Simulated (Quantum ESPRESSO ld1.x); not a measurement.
The polonium ion Po38+, 46 electrons, occupied as [Kr] 4d10.

Calculated with ld1.x of Quantum ESPRESSO 7.5: Dirac Kohn-Sham, BLYP, spin-unpolarised, spherical densities, point nucleus.

Energy parts (hartree):
| part | energy |
|---|---|
| total | -21416.90 |
| kinetic | 25320.97 |
| electron-nucleus | -51661.25 |
| Hartree | 5267.35 |
| exchange-correlation | -343.98 |

Orbitals (lengths in bohr, moments of r in powers of bohr):
| orbital | occ. | eigenvalue (hartree) | <r> |
|---|---|---|---|
| 1s1/2 | 2 | -3480.02 | 0.01553 |
| 2s1/2 | 2 | -675.132 | 0.06466 |
| 2p1/2 | 2 | -651.047 | 0.05292 |
| 2p3/2 | 4 | -560.785 | 0.06210 |
| 3s1/2 | 2 | -207.503 | 0.1672 |
| 3p1/2 | 2 | -196.758 | 0.1578 |
| 3p3/2 | 4 | -176.213 | 0.1740 |
| 3d3/2 | 4 | -158.852 | 0.1509 |
| 3d5/2 | 6 | -154.518 | 0.1558 |
| 4s1/2 | 2 | -87.0105 | 0.3474 |
| 4p1/2 | 2 | -82.3003 | 0.3445 |
| 4p3/2 | 4 | -76.1840 | 0.3708 |
| 4d3/2 | 4 | -68.6700 | 0.3612 |
| 4d5/2 | 6 | -67.4184 | 0.3686 |

The highest occupied level is 4d5/2 at -1834.5 eV. The density falls to 0.001 e/bohr^3 at r = 1.03 bohr. Summed over all electrons, <r^2> = 3.271 bohr^2, which gives a Langevin (diamagnetic) susceptibility term of -2.59 x 10^-6 cm^3/mol.

Cost: the calculation behind this took 1.3 s on one thread (processor not recorded).
